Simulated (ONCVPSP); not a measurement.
# PBEsol ONCV dataset for barium, scalar-relativistic all-electron reference.

The input file (ONCVPSP 4.0.1):

```
# ATOM AND REFERENCE CONFIGURATION
# atsym  z   nc   nv     iexc    psfile
  Ba 56.00    9    4  -116133      upf
#
#   n    l    f
    1    0    2.00
    2    0    2.00
    2    1    6.00
    3    0    2.00
    3    1    6.00
    3    2   10.00
    4    0    2.00
    4    1    6.00
    4    2   10.00
    5    0    2.00
    5    1    6.00
    5    2    1.00
    6    0    1.00
#
# PSEUDOPOTENTIAL AND OPTIMIZATION
# lmax
    3
#
#   l,   rc,      ep,       ncon, nbas, qcut
    0    3.05    0.00    5    8    4.60
    1    3.05    0.00    5    9    3.60
    2    0.95    0.00    4    7   11.80
    3    3.30    0.11    4    8    3.90
#
# LOCAL POTENTIAL
# lloc, lpopt,  rc(5),   dvloc0
    4    4    0.85    2.00
#
# VANDERBILT-KLEINMAN-BYLANDER PROJECTORs
# l, nproj, debl
    0    2    1.40
    1    2    1.80
    2    1    0.60
    3    2    3.50
#
# MODEL CORE CHARGE
# icmod, fcfact, rcfact
    2    0.20    0.60
#
# LOG DERIVATIVE ANALYSIS
# epsh1, epsh2, depsh
   -3.00    5.00    0.02
#
# OUTPUT GRID
# rlmax, drl
    6.00    0.01
#
# TEST CONFIGURATIONS
# ncnf
    4
# nvcnf
#   n    l    f
    4
    5    0    2.00
    5    1    6.00
    5    2    0.00
    6    0    2.00
#
    4
    5    0    2.00
    5    1    6.00
    5    2    0.00
    6    0    1.00
#
    4
    5    0    2.00
    5    1    6.00
    5    2    0.00
    6    0    0.00
#
    4
    5    0    2.00
    5    1    5.00
    5    2    0.00
    6    0    2.00
#
```

Command:

```bash
oncvpsp.x < Ba.dat > Ba.out
```

The program printed (shortened: citation, most of the input echo, consistency checks and plot data are left out):

```
[... start of the log left out ...]
         0.00100     0.02721       19.59
         0.00010     0.00272       26.19
         0.00001     0.00027       37.47

Calculating optimized projector #   2

 for l=   3

    Fraction of norm inside rc  0.195808
    Optimizing pswf for qcut=   3.90 a_B^-1,  ecut=   7.61 Ha
    Residual kinetic energy error=  2.27D-02 Ha

    Energy error per electron        Cutoff
         Ha          eV             Ha
         0.01000     0.27211       11.73
         0.00100     0.02721       29.63
         0.00010     0.00272       35.45
         0.00001     0.00027       49.85

Construct Vanderbilt / Kleinmman-Bylander projectors

B matrix Hermiticity error, ll=   0
   1   2    5.7744E-05

  Orthonormal projector coefficients  1.2224E+01  6.9621E-01

B matrix Hermiticity error, ll=   1
   1   2   -1.3627E-04

  Orthonormal projector coefficients  8.9688E+00  5.9281E-01

B matrix Hermiticity error, ll=   3
   1   2    2.1848E-04

  Orthonormal projector coefficients  2.3816E+00 -2.3158E+00
oncvpsp: lschvkbb ERROR   3   2 100
```

The run stopped because the bound-state solver with the separable projectors failed.

The run took about 2.8 s on one core of a shared server CPU.
